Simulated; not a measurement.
# Which isomer of C2H6AgClSi gives these data?

These gas-phase data were calculated for one isomer of C2H6AgClSi at PBE0-D3(BJ)/def2-SVP (harmonic, unscaled wavenumbers; equilibrium rotational constants with average atomic masses):

| Property | Result |
| --- | --- |
| rotational constants | 2.37, 0.9483, 0.8575 GHz |
| all wavenumbers above 1500 cm⁻¹ | 3174, 3173, 3155, 3154, 3050, 3050 |

Candidates:

(1) `CC[Si@H](Cl)[Ag]`, a singlet
(2) `C[Si](C)(Cl)[Ag]`, a singlet

Question: Which candidate do the data belong to?

Answer: Candidate (2). No mode falls between 2000 and 2380 cm⁻¹, where the Si–H stretch of (1) would stand.

The same quantities for all candidates:

```tsv
	rotational constants (GHz)	wavenumbers above 1500 cm⁻¹	E above the lowest, PBE0-D3(BJ)/def2-SVP (kcal/mol)
(1)	2.674, 0.8402, 0.667	3153, 3139, 3112, 3054, 3050, 2190	11.3
(2)	2.37, 0.9483, 0.8575	3174, 3173, 3155, 3154, 3050, 3050	0.0
```

Each candidate is one conformer. Atoms past krypton carry core potentials. Programs: an electronic-structure code.

Run times: 4 timed runs behind this (inputs of 11 atoms) took 52 s to 7.5 min of wall time each, on 2 threads of Intel Xeon at 2.5 GHz (Skylake/Cascade Lake). The hosts were shared, so the times are rough. The program was a development build.
